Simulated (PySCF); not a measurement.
Job file and geometry (Å, from GFN2-xTB) of an NMR shielding run on `C(C)[C]1([GaH2])CC1`, C₅H₁₁Ga, GIAO PBE0/pcSseg-1 NMR shielding, non-relativistic, gas phase in PySCF; density fitting, a coarse starting grid and PySCF grid level 2 are the driver's defaults:

```
$ OMP_NUM_THREADS=1 python probes_run.py task.json out

{"job": {"kind": "nmr", "xc": "PBE0", "basis": "pcSseg-1"}, "charge": 0, "multiplicity": 1}
C      1.956481    -0.660544     0.016412
C      1.012245     0.294927    -0.705908
C     -0.386458     0.169660    -0.131694
Ga    -1.267406    -1.648737    -0.150113
C     -1.331012     1.341902    -0.241681
C     -0.738340     0.995318     1.081925
H      1.572359    -1.685120    -0.061812
H      2.954591    -0.630309    -0.414828
H      2.023617    -0.401681     1.072269
H      0.989340     0.042877    -1.772397
H      1.376729     1.322262    -0.611476
H     -2.638896    -1.780410     0.635593
H     -0.767351    -2.942126    -0.920765
H     -2.389221     1.142603    -0.387916
H     -0.984543     2.237318    -0.739067
H      0.010912     1.655839     1.495274
H     -1.400046     0.558251     1.826275
```

**Question.** Write the output of this run.

**Answer.** 
```
coarse grid: 60512 points
cycle   1  E = -2121.1255844145  dE = -4.998e-03  |g| = 1.008e+00  |ddm| = 3.681e+00
cycle   2  E = -2121.0517891996  dE =  7.380e-02  |g| = 1.204e+00  |ddm| = 1.267e+00
cycle   3  E = -2121.2265892168  dE = -1.748e-01  |g| = 1.066e-01  |ddm| = 8.413e-01
cycle   4  E = -2121.2284341917  dE = -1.845e-03  |g| = 5.530e-02  |ddm| = 1.468e-01
cycle   5  E = -2121.2291392972  dE = -7.051e-04  |g| = 6.340e-03  |ddm| = 5.569e-02
cycle   6  E = -2121.2291479034  dE = -8.606e-06  |g| = 2.226e-03  |ddm| = 9.495e-03
final grid: 128424 points
cycle   7  E = -2121.2291737956  dE =  4.730e-07  |g| = 2.691e-03  |ddm| = 5.470e-03
cycle   8  E = -2121.2291725644  dE =  1.231e-06  |g| = 3.511e-03  |ddm| = 6.029e-03
cycle   9  E = -2121.2291756272  dE = -3.063e-06  |g| = 2.482e-04  |ddm| = 3.386e-03
cycle  10  E = -2121.2291756410  dE = -1.373e-08  |g| = 3.743e-05  |ddm| = 2.685e-04
cycle  11  E = -2121.2291756413  dE = -3.711e-10  |g| = 6.361e-06  |ddm| = 4.458e-05
converged SCF energy = -2121.2291756413

GIAO shielding tensors (ppm)
atom      isotropic    diamagn.    paramagn.     s11        s22        s33       span
  0 C      165.734     248.844     -83.110    147.793    162.529    186.881     39.089
  1 C      151.198     244.531     -93.334    129.782    150.671    173.140     43.358
  2 C      156.096     256.469    -100.373     95.658    159.519    213.111    117.453
  3 Ga    1126.064    2638.080   -1512.016    897.499   1105.617   1375.076    477.577
  4 C      178.537     252.728     -74.191    146.206    176.291    213.114     66.908
  5 C      176.113     251.441     -75.328    136.860    176.958    214.523     77.663
  6 H       30.346      30.887      -0.540     25.585     30.559     34.895      9.310
  7 H       30.355      28.865       1.489     25.675     26.815     38.573     12.898
  8 H       30.476      31.153      -0.677     25.989     29.762     35.677      9.688
  9 H       29.270      31.066      -1.796     24.651     27.763     35.394     10.743
 10 H       31.222      31.912      -0.690     26.007     30.368     37.291     11.284
 11 H       25.595      28.407      -2.812     20.798     21.206     34.781     13.983
 12 H       24.591      27.664      -3.073     19.328     20.794     33.651     14.322
 13 H       30.932      31.573      -0.640     23.986     28.004     40.807     16.821
 14 H       31.146      31.924      -0.778     25.132     28.169     40.136     15.004
 15 H       31.294      32.085      -0.791     26.051     28.004     39.825     13.774
 16 H       30.742      31.733      -0.991     23.978     27.853     40.395     16.417
```

Relativistic effects, spin–orbit coupling among them, are left out; they matter for Ga and for the light atoms bonded to it.

Size and cost of the density-fitted run: 181 basis functions, 30 s wall time on 1 thread of an Arm Neoverse V1, shared host; peak memory 0.97 GiB.
